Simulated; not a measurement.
A structure relaxed at PBE-D4/def2-SVP, charge 0, doublet:

```xyz
37

Ag    0.086   -0.084   -0.157
C     0.346   -3.169   -0.519
C     0.815   -4.323   -1.390
C    -0.261   -3.449    0.716
C    -0.766   -2.530    1.679
C    -1.368   -3.198    2.913
C    -1.305   -0.398    2.648
C     1.234    1.558   -2.546
C     1.911    1.539   -3.906
C     0.899    2.793   -1.968
C     0.268    3.037   -0.715
C     0.066    4.518   -0.404
C    -0.765    2.519    1.393
N    -0.748   -1.203    1.579
N    -0.135    2.112    0.152
O     0.561   -2.013   -1.016
O     1.028    0.402   -2.045
H     0.316   -4.261   -2.379
H     0.610   -5.310   -0.937
H     1.903   -4.222   -1.575
H    -0.360   -4.512    0.972
H    -2.439   -2.936    3.040
H    -1.298   -4.296    2.828
H    -0.843   -2.896    3.842
H    -2.141    0.230    2.276
H    -1.696   -0.991    3.497
H    -0.540    0.293    3.060
H     2.887    1.017   -3.823
H     2.073    2.553   -4.317
H     1.295    0.949   -4.614
H     1.159    3.683   -2.554
H     0.592    4.818    0.526
H     0.458    5.140   -1.228
H    -1.006    4.768   -0.272
H    -0.188    2.153    2.267
H    -0.862    3.616    1.505
H    -1.785    2.092    1.476
```

Question: Give its formula, name or SMILES and point group.

Answer: cis-Ag(acnacMe)2 (C₁₂H₂₀AgN₂O₂). Point group C2v (tolerance 0.1 Å).

Question: Summarise the bond lengths by kind (pairs closer than 1.2 times the sum of covalent radii, bridged metal pairs left out).

Answer: 8 × C–C 1.40 to 1.53 Å; 4 × C–N 1.33 to 1.45 Å; 2 × Ag–N 2.23 Å; 2 × C–O 1.28 Å; 2 × Ag–O 2.16 Å; 20 × C–H 1.10 to 1.11 Å. The metal has 4 neighbours: N 2.23 Å, N 2.23 Å, O 2.16 Å, O 2.16 Å.

In the def2 sets Ag takes a core potential; there is no spin–orbit coupling. Another isomer (doublet) lies 0.50 eV lower at PBE0-D4/def2-TZVP; other spin states weren't run for this one.

Timing: the PBE-D4/def2-SVP relaxation behind this (37 atoms in its input) took 70 s on one NVIDIA H100 GPU, with 2 threads of AMD EPYC 7R13. Command: `dft run in.yaml --threads 2 --pin off --events-out ev --progress --plain --max-ram 32768MiB --backend cuda --devices 0, --max-vram 18GiB`. The host and GPU were shared, so the time is rough. The program was a development build.
